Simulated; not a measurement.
No II, 101 electrons, occupied as [Rn] 5f13.5 7s1 7p0.5 (fractional occupations, a model configuration).

All-electron calculation, scalar-relativistic Kohn-Sham, LDA (Slater exchange, Perdew-Wang correlation), spin-polarised, spherical densities, point nucleus; open shells are filled with parallel spins first (spin-orbit coupling, left out, can overturn this in heavy ions). Program: a radial shooting solver on a logarithmic mesh with Libxc functionals.

Energy parts (eV):
total: -995241.56
kinetic: 1238264.09
electron-nucleus: -2582220.48
Hartree: 363803.15
exchange-correlation: -15088.32

Orbitals (lengths in bohr, moments of r in powers of bohr):
[
 {"orbital": "1s up", "occ.": "1", "eigenvalue (eV)": "-150377.0", "<r>": "0.01158"},
 {"orbital": "1s down", "occ.": "1", "eigenvalue (eV)": "-150377.0", "<r>": "0.01158"},
 {"orbital": "2s up", "occ.": "1", "eigenvalue (eV)": "-29306.07", "<r>": "0.04859"},
 {"orbital": "2s down", "occ.": "1", "eigenvalue (eV)": "-29306.06", "<r>": "0.04859"},
 {"orbital": "2p up", "occ.": "3", "eigenvalue (eV)": "-23260.09", "<r>": "0.04693"},
 {"orbital": "2p down", "occ.": "3", "eigenvalue (eV)": "-23260.08", "<r>": "0.04693"},
 {"orbital": "3s up", "occ.": "1", "eigenvalue (eV)": "-7637.952", "<r>": "0.1259"},
 {"orbital": "3s down", "occ.": "1", "eigenvalue (eV)": "-7637.873", "<r>": "0.1259"},
 {"orbital": "3p up", "occ.": "3", "eigenvalue (eV)": "-6000.818", "<r>": "0.1329"},
 {"orbital": "3p down", "occ.": "3", "eigenvalue (eV)": "-6000.735", "<r>": "0.1329"},
 {"orbital": "3d up", "occ.": "5", "eigenvalue (eV)": "-4818.701", "<r>": "0.1216"},
 {"orbital": "3d down", "occ.": "5", "eigenvalue (eV)": "-4818.631", "<r>": "0.1216"},
 {"orbital": "4s up", "occ.": "1", "eigenvalue (eV)": "-2062.368", "<r>": "0.2699"},
 {"orbital": "4s down", "occ.": "1", "eigenvalue (eV)": "-2062.305", "<r>": "0.2699"},
 {"orbital": "4p up", "occ.": "3", "eigenvalue (eV)": "-1531.003", "<r>": "0.2962"},
 {"orbital": "4p down", "occ.": "3", "eigenvalue (eV)": "-1530.942", "<r>": "0.2962"},
 {"orbital": "4d up", "occ.": "5", "eigenvalue (eV)": "-1080.826", "<r>": "0.3058"},
 {"orbital": "4d down", "occ.": "5", "eigenvalue (eV)": "-1080.760", "<r>": "0.3058"},
 {"orbital": "4f up", "occ.": "7", "eigenvalue (eV)": "-631.0846", "<r>": "0.2946"},
 {"orbital": "4f down", "occ.": "7", "eigenvalue (eV)": "-630.9979", "<r>": "0.2946"},
 {"orbital": "5s up", "occ.": "1", "eigenvalue (eV)": "-485.8588", "<r>": "0.5442"},
 {"orbital": "5s down", "occ.": "1", "eigenvalue (eV)": "-485.6263", "<r>": "0.5441"},
 {"orbital": "5p up", "occ.": "3", "eigenvalue (eV)": "-314.0083", "<r>": "0.6209"},
 {"orbital": "5p down", "occ.": "3", "eigenvalue (eV)": "-313.7259", "<r>": "0.6208"},
 {"orbital": "5d up", "occ.": "5", "eigenvalue (eV)": "-158.1546", "<r>": "0.7155"},
 {"orbital": "5d down", "occ.": "5", "eigenvalue (eV)": "-157.8373", "<r>": "0.7154"},
 {"orbital": "6s up", "occ.": "1", "eigenvalue (eV)": "-75.3333", "<r>": "1.197"},
 {"orbital": "6s down", "occ.": "1", "eigenvalue (eV)": "-75.0279", "<r>": "1.197"},
 {"orbital": "6p up", "occ.": "3", "eigenvalue (eV)": "-36.2828", "<r>": "1.542"},
 {"orbital": "6p down", "occ.": "3", "eigenvalue (eV)": "-35.9451", "<r>": "1.537"},
 {"orbital": "5f up", "occ.": "7", "eigenvalue (eV)": "-17.1630", "<r>": "1.034"},
 {"orbital": "5f down", "occ.": "6.5", "eigenvalue (eV)": "-16.8212", "<r>": "1.032"},
 {"orbital": "7s up", "occ.": "1", "eigenvalue (eV)": "-11.8494", "<r>": "3.243"},
 {"orbital": "7s down", "occ.": "0", "eigenvalue (eV)": "-10.8413", "<r>": "3.249"},
 {"orbital": "7p up", "occ.": "0.5", "eigenvalue (eV)": "-6.4923", "<r>": "4.497"},
 {"orbital": "7p down", "occ.": "0", "eigenvalue (eV)": "-5.6199", "<r>": "4.706"}
]

The highest occupied level is 7p up at -6.492 eV. The configuration is held as typed, so some empty levels lie below it. The density falls to 0.001 e/bohr^3 at r = 4.63 bohr. Spin moment in Bohr magnetons: 2. Summed over all electrons, <r^2> = 72.78 bohr^2, which gives a Langevin (diamagnetic) susceptibility term of -57.6 x 10^-6 cm^3/mol.

The run behind this took 0.49 s on one thread (processor not recorded).
